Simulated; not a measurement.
The numbers below are computed, except where a source is named.
All-electron atom: Rf3+ in [Rn] 5f14 7s1.

Code: a radial shooting solver on a logarithmic mesh with Libxc functionals. Model: Dirac Kohn-Sham, PBE, spin-unpolarised, spherical densities, finite nucleus; Fermi nuclear charge, rms radius 5.95 fm (estimated from 0.836 A^(1/3) + 0.57 fm).

Energy parts (hartree):
part                        energy
total                  -38711.4807
kinetic                 51354.0977
electron-nucleus      -103506.0880
Hartree                 14045.4072
exchange-correlation     -604.8976

Orbitals (lengths in bohr, moments of r in powers of bohr; <r^-3> diverges for s and p1/2):
orbital  occ.  eigenvalue (hartree)  <r^-3>      <r^2>
1s1/2       2             -5775.169       -  0.0001814
2s1/2       2             -1133.843       -   0.002613
2p1/2       2             -1100.419       -   0.001736
2p3/2       4             -836.1316   55710   0.002888
3s1/2       2             -297.7539       -    0.01705
3p1/2       2             -281.8936       -    0.01506
3p3/2       4             -219.0869   14610    0.02105
3d3/2       4             -194.2086    2631    0.01555
3d5/2       6             -182.5414    1864    0.01710
4s1/2       2             -81.86806       -    0.07726
4p1/2       2             -74.34002       -    0.07571
4p3/2       4             -56.99357    4122     0.1007
4d3/2       4             -45.17622   715.5    0.09710
4d5/2       6             -42.17465   490.6     0.1045
4f5/2       6             -26.60720   129.6    0.09257
4f7/2       8             -25.75436   119.1    0.09593
5s1/2       2             -20.16048       -     0.3097
5p1/2       2             -16.96007       -     0.3268
5p3/2       4             -12.31434    1095     0.4350
5d3/2       4              -7.64162   165.6     0.5147
5d5/2       6              -6.96331   111.0     0.5578
6s1/2       2              -3.85618       -      1.454
6p1/2       2              -2.85415       -      1.757
6p3/2       4              -2.08435   168.6      2.538
5f5/2       6              -1.73282   17.61      1.017
5f7/2       8              -1.62245   15.68      1.082
7s1/2       1              -1.02651       -      8.165

The highest occupied level is 7s1/2 at -27.933 eV. The electron density at the nucleus is 1.72e+07 e/bohr^3. The density falls to 0.001 e/bohr^3 at r = 3.81 bohr.

The run behind this took 0.27 s on one thread (processor not recorded).
